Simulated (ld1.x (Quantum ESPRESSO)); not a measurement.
# LDA (PZ) TM dataset for Ac, fully relativistic all-electron reference.

The input file (ld1.x (Quantum ESPRESSO) 7.5):

```
&input
   title='Ac', zed=89., rel=2, dft='PZ', iswitch=3,
   config='[Rn] 5f0 6d1 7s1 7p0', rel_dist='average',
   nld=7, rlderiv=3.80, eminld=-5.0, emaxld=5.0, deld=0.02
 /
 &inputp
   pseudotype=2, tm=.true., lloc=2,
   nlcc=.true., new_core_ps=.true., rcore=1.10,
   file_pseudopw='Ac.UPF', file_wfcaegen='ae.wfc', file_wfcncgen='nc.wfc', file_beta='beta', file_chi='chi'
 /
4
6S  1  0   2.00   0.00  2.75  2.75  0.0
6P  2  1   6.00   0.00  2.30  2.30  0.0
5F  4  3   0.00   0.00  2.30  2.30  0.0
6D  3  2   1.00   0.00  3.50  3.50  0.0
 &test
   configts(1)='5f0 6s2 6p6 6d1 7s1 7p0'
 /
```

Command:

```bash
ld1.x < Ac.in > Ac.out
```

Resulting log (shortened: banner, matrices, multipoles, cross overlaps and the repeated all-electron block are left out):

```
Program LD1 v.7.5
     --------------------------- All-electron run ----------------------------

     Ac
     dirac relativistic calculation

     atomic number is 89.00
     dft =PZ   lsd =0 sic =0 latt =0  beta=0.20 tr2=1.0E-14
     Exchange-correlation= PZ
                           (   1   1   0   0   0   0   0)
     mesh =1289 r(mesh) = 100.62127 a.u. xmin = -7.00 dx = 0.01250
     1 Ry =  13.60569312 eV, c = 137.03599908

     n l j   nl                  e(Ry)          e(Ha)          e(eV)
     Spin orbit split results
     1 0 0.5 1S 1( 2.00)     -7850.8950     -3925.4475   -106816.8680
     2 0 0.5 2S 1( 2.00)     -1448.2096      -724.1048    -19703.8953
     2 1 0.5 2P 1( 2.00)     -1395.0641      -697.5321    -18980.8141
     2 1 1.5 2P 1( 4.00)     -1156.3364      -578.1682    -15732.7579
     3 0 0.5 3S 1( 2.00)      -361.3415      -180.6708     -4916.3020
     3 1 0.5 3P 1( 2.00)      -337.2162      -168.6081     -4588.0596
     3 1 1.5 3P 1( 4.00)      -282.7119      -141.3560     -3846.4915
     4 0 0.5 4S 1( 2.00)       -90.0167       -45.0084     -1224.7401
     4 1 0.5 4P 1( 2.00)       -79.2763       -39.6381     -1078.6087
     4 1 1.5 4P 1( 4.00)       -65.2947       -32.6473      -888.3790
     3 2 1.5 3D 1( 4.00)      -244.0075      -122.0037     -3319.8910
     3 2 2.5 3D 1( 6.00)      -232.7604      -116.3802     -3166.8665
     5 0 0.5 5S 1( 2.00)       -19.6615        -9.8307      -267.5082
     5 1 0.5 5P 1( 2.00)       -15.6118        -7.8059      -212.4091
     5 1 1.5 5P 1( 4.00)       -12.4536        -6.2268      -169.4393
     4 2 1.5 4D 1( 4.00)       -48.0414       -24.0207      -653.6365
     4 2 2.5 4D 1( 6.00)       -45.4503       -22.7252      -618.3831
     6 0 0.5 6S 1( 2.00)        -3.4110        -1.7055       -46.4087
     5 2 1.5 5D 1( 4.00)        -6.5626        -3.2813       -89.2886
     5 2 2.5 5D 1( 6.00)        -6.1065        -3.0532       -83.0830
     4 3 2.5 4F 1( 6.00)       -22.8164       -11.4082      -310.4330
     4 3 3.5 4F 1( 8.00)       -22.1637       -11.0819      -301.5528
     6 1 0.5 6P 1( 2.00)        -2.2850        -1.1425       -31.0884
     6 1 1.5 6P 1( 4.00)        -1.7831        -0.8915       -24.2603
     5 3 2.5 5F 1( 0.00)        -0.4380        -0.2190        -5.9588
     5 3 3.5 5F 1( 0.00)        -0.4050        -0.2025        -5.5106
     6 2 1.5 6D 1( 0.40)        -0.5813        -0.2907        -7.9091
     6 2 2.5 6D 1( 0.60)        -0.5474        -0.2737        -7.4477
     7 0 0.5 7S 1( 1.00)        -0.6554        -0.3277        -8.9171
     7 1 0.5 7P 1( 0.00)        -0.4351        -0.2176        -5.9202
     7 1 1.5 7P 1( 0.00)        -0.3729        -0.1864        -5.0733
     Averaged results
     1 0     1S 1( 2.00)     -7850.8950     -3925.4475   -106816.8680
     2 0     2S 1( 2.00)     -1448.2096      -724.1048    -19703.8953
     2 1     2P 1( 6.00)     -1235.9123      -617.9561    -16815.4433
     3 0     3S 1( 2.00)      -361.3415      -180.6708     -4916.3020
     3 1     3P 1( 6.00)      -300.8800      -150.4400     -4093.6809
     4 0     4S 1( 2.00)       -90.0167       -45.0084     -1224.7401
     4 1     4P 1( 6.00)       -69.9552       -34.9776      -951.7889
     3 2     3D 1(10.00)      -237.2592      -118.6296     -3228.0763
     5 0     5S 1( 2.00)       -19.6615        -9.8307      -267.5082
     5 1     5P 1( 6.00)       -13.5063        -6.7532      -183.7626
     4 2     4D 1(10.00)       -46.4867       -23.2434      -632.4845
     6 0     6S 1( 2.00)        -3.4110        -1.7055       -46.4087
     5 2     5D 1(10.00)        -6.2889        -3.1445       -85.5652
     4 3     4F 1(14.00)       -22.4434       -11.2217      -305.3586
     6 1     6P 1( 6.00)        -1.9504        -0.9752       -26.5363
     5 3     5F 1( 0.00)        -0.4191        -0.2096        -5.7026
     6 2     6D 1( 1.00)        -0.5610        -0.2805        -7.6322
     7 0     7S 1( 1.00)        -0.6554        -0.3277        -8.9171
     7 1     7P 1( 0.00)        -0.3936        -0.1968        -5.3556

     final scf error:  5.5E-15 reached in  26 iterations

     Etot =  -51545.357237 Ry,  -25772.678618 Ha, -701310.312477 eV

     Ekin =   62153.873336 Ry,   31076.936668 Ha,  845646.527009 eV
     Encl = -132161.072457 Ry,  -66080.536228 Ha,-1798142.994654 eV
     Eh   =   19336.090875 Ry,    9668.045437 Ha,  263080.918640 eV
     Exc  =    -874.248990 Ry,    -437.124495 Ha,  -11894.763472 eV

     normalization and overlap integrals

     s(1S/1S) =  1.000000  <r> =   0.0143  <r2> =    0.0003  r(max) =   0.0086
     s(2S/2S) =  1.000000  <r> =   0.0594  <r2> =    0.0043  r(max) =   0.0510
     s(2P/2P) =  1.000000  <r> =   0.0483  <r2> =    0.0030  r(max) =   0.0373
     s(2P/2P) =  1.000000  <r> =   0.0582  <r2> =    0.0041  r(max) =   0.0456
     s(3S/3S) =  1.000000  <r> =   0.1547  <r2> =    0.0275  r(max) =   0.1439
     s(3P/3P) =  1.000000  <r> =   0.1456  <r2> =    0.0248  r(max) =   0.1335
     s(3P/3P) =  1.000000  <r> =   0.1633  <r2> =    0.0310  r(max) =   0.1513
     s(4S/4S) =  1.000000  <r> =   0.3377  <r2> =    0.1289  r(max) =   0.3203
     s(4P/4P) =  1.000000  <r> =   0.3366  <r2> =    0.1291  r(max) =   0.3163
     s(4P/4P) =  1.000000  <r> =   0.3727  <r2> =    0.1578  r(max) =   0.3495
     s(3D/3D) =  1.000000  <r> =   0.1411  <r2> =    0.0234  r(max) =   0.1164
     s(3D/3D) =  1.000000  <r> =   0.1464  <r2> =    0.0250  r(max) =   0.1208
     s(5S/5S) =  1.000000  <r> =   0.7143  <r2> =    0.5707  r(max) =   0.6780
     s(5P/5P) =  1.000000  <r> =   0.7473  <r2> =    0.6276  r(max) =   0.6951
     s(5P/5P) =  1.000000  <r> =   0.8282  <r2> =    0.7704  r(max) =   0.7683
     s(4D/4D) =  1.000000  <r> =   0.3712  <r2> =    0.1589  r(max) =   0.3409
     s(4D/4D) =  1.000000  <r> =   0.3822  <r2> =    0.1682  r(max) =   0.3495
     s(6S/6S) =  1.000000  <r> =   1.5994  <r2> =    2.8585  r(max) =   1.4533
     s(5D/5D) =  1.000000  <r> =   0.9451  <r2> =    1.0163  r(max) =   0.8491
     s(5D/5D) =  1.000000  <r> =   0.9750  <r2> =    1.0816  r(max) =   0.8705
     s(4F/4F) =  1.000000  <r> =   0.3762  <r2> =    0.1666  r(max) =   0.3009
     s(4F/4F) =  1.000000  <r> =   0.3817  <r2> =    0.1715  r(max) =   0.3046
     s(6P/6P) =  1.000000  <r> =   1.8030  <r2> =    3.6555  r(max) =   1.6062
     s(6P/6P) =  1.000000  <r> =   2.0405  <r2> =    4.6865  r(max) =   1.7974
     s(5F/5F) =  1.000000  <r> =   1.9013  <r2> =    4.6970  r(max) =   1.2509
     s(5F/5F) =  1.000000  <r> =   1.9804  <r2> =    5.1326  r(max) =   1.2826
     s(6D/6D) =  1.000000  <r> =   3.1221  <r2> =   11.2637  r(max) =   2.5190
     s(6D/6D) =  1.000000  <r> =   3.2530  <r2> =   12.2214  r(max) =   2.6482
     s(7S/7S) =  1.000000  <r> =   3.9823  <r2> =   17.6978  r(max) =   3.5746
     s(7P/7P) =  1.000000  <r> =   4.8143  <r2> =   25.9130  r(max) =   4.3118
     s(7P/7P) =  1.000000  <r> =   5.3418  <r2> =   31.8603  r(max) =   4.8253

     ------------------------ End of All-electron run ------------------------

     --------------------- Generating NC pseudopotential ---------------------

      Generating local pot.: lloc=2, j= 1.50, matching radius rcloc =   3.5000

      Generating local pot.: lloc=2, j= 2.50, matching radius rcloc =   3.5000

      Computing core charge for nlcc:

       r > 1.10 : true rho core
      Core charge pseudized with two Bessel functions
      Integrated core pseudo-charge :  29.87

     Fully relativistic calculation: |psi|^2

     Wfc 6S LC norm =  0.99975547 SC norm =  0.00024452 missing  0.00000001

     Wfc 6P LC norm =  0.99980807 SC norm =  0.00019190 missing  0.00000003

     Wfc 6P LC norm =  0.99984937 SC norm =  0.00015039 missing  0.00000023

     Wfc 5F LC norm =  0.99981216 SC norm =  0.00018783 missing  0.00000001

     Wfc 5F LC norm =  0.99982365 SC norm =  0.00017533 missing  0.00000102

      Wfc   6S  rcut= 2.749  Using Troullier-Martins method

      Wfc   6P  rcut= 2.308  Using Troullier-Martins method

      Wfc   6P  rcut= 2.308  Using Troullier-Martins method

      Wfc   5F  rcut= 2.308  Using Troullier-Martins method

      Wfc   5F  rcut= 2.308  Using Troullier-Martins method

     ------------------- End of pseudopotential generation -------------------

     Computing logarithmic derivative in   3.78155

       Warning: n=1, l=0 expected 0 nodes, found 1
       Setting wfc to zero for this iteration
       (This warning will only be printed once per wavefunction)

       Warning: n=2, l=1 expected 0 nodes, found 1
       Setting wfc to zero for this iteration
       (This warning will only be printed once per wavefunction)

     Computing logarithmic derivative in   3.78155
     Computing the partial wave expansion
     R is outside the sphere for l=    0 j= 0.50
     R is outside the sphere for l=    1 j= 0.50
     R is outside the sphere for l=    1 j= 1.50
       no projector for channel:   2
       no projector for channel:   2
     R is outside the sphere for l=    3 j= 2.50
     R is outside the sphere for l=    3 j= 3.50

     ---------------------- Testing the pseudopotential ----------------------

     Ac
     dirac relativistic calculation

     atomic number is 89.00   valence charge is 11.00
     dft =PZ   lsd =0 sic =0 latt =0  beta=0.20 tr2=1.0E-14
     mesh =1289 r(mesh) = 100.62127 xmin = -7.00 dx = 0.01250

     n l  j  nl             e AE (Ry)       e PS (Ry)    De AE-PS (Ry)
     4 3 2.5 5F   1( 0.00)       -0.43796       -0.43795       -0.00001
     4 3 3.5 5F   1( 0.00)       -0.40502       -0.40502        0.00000
     1 0 0.5 6S   1( 2.00)       -3.41098       -3.41098       -0.00000
     2 1 0.5 6P   1( 2.00)       -2.28496       -2.28496        0.00000
     2 1 1.5 6P   1( 4.00)       -1.78310       -1.78310        0.00001
     3 2 1.5 6D   1( 0.40)       -0.58131       -0.56033       -0.02097  !
     3 2 2.5 6D   1( 0.60)       -0.54739       -0.56033        0.01294  !
     2 0 0.5 7S   1( 1.00)       -0.65540       -0.74297        0.08758  !
     3 1 0.5 7P   1( 0.00)       -0.43513       -0.43724        0.00212
     3 1 1.5 7P   1( 0.00)       -0.37288       -0.37860        0.00572  !

     eps = 3.7E-15  iter = 12

     Etot =  -51545.357237 Ry,  -25772.678618 Ha, -701310.312477 eV
     Etotps =  -139.503334 Ry,     -69.751667 Ha,   -1898.039557 eV

     Ekin =      12.787453 Ry,       6.393726 Ha,     173.982160 eV
     Encl =     -99.876157 Ry,     -49.938078 Ha,   -1358.884339 eV
     Ehrt =      42.447902 Ry,      21.223951 Ha,     577.533135 eV
     Ecxc =     -89.715724 Ry,     -44.857862 Ha,   -1220.644607 eV
     (Ecc =     -78.613538 Ry,     -39.306769 Ha,   -1069.591678 eV)
     Epseu=      -5.146809 Ry,      -2.573405 Ha,     -70.025906 eV

     ---------------------- End of pseudopotential test ----------------------
```

The potential misses its own reference levels by up to 1.2 eV, so it is not fit for use. ld1.x takes every shell without a wave as core, so the model core holds the 7s electrons as well and exchange and correlation see them twice. This cancels in the reference configuration, but the file is broken for other ones, and its errors say nothing about a proper core correction.

Generation and configuration tests took about 3.1 s on one core of a shared server CPU.
